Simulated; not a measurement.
Task: Species: Rf III. Configuration: [Rn] 5f14 6d0.5 7s1.5 (fractional occupations, a model configuration). Method: scalar-relativistic Kohn-Sham, BLYP, spin-unpolarised, spherical densities, point nucleus; computed with a radial shooting solver on a logarithmic mesh with Libxc functionals. Some entries of the table are withheld. Estimate them.

orbital,occ.,eigenvalue (eV),<r> (bohr),<1/r> (bohr^-1)
1s,2,-158346.8,0.01118,158.3
2s,2,-31130.72,0.04696,37.30
2p,6,-24428.92,0.04576,28.35
3s,2,-8168.124,0.1218,13.49
3p,6,-6360.476,(1),11.05
3d,10,-5106.649,0.1187,10.07
4s,2,-2238.723,0.2609,(2)
4p,6,-1652.894,0.2876,4.963
4d,10,-1175.053,0.2970,4.466
4f,14,-704.4479,0.2851,4.123
5s,2,-543.9523,0.5240,2.756
5p,6,-353.9854,0.5997,2.303
5d,10,-187.0202,(3),1.943
6s,2,-95.3772,1.136,1.178
6p,6,-50.8388,1.446,0.8950
5f,14,-35.0602,0.9379,1.409
7s,1.5,-19.9897,2.845,0.4416
6d,0.5,-17.6044,(4),0.5576

Result: 
(1) 3p <r> (bohr): 0.1295
(2) 4s <1/r> (bohr^-1): 5.905
(3) 5d <r> (bohr): 0.6882
(4) 6d <r> (bohr): 2.267

Timing: the run behind this took 0.21 s (wall time) on one thread (processor not recorded).
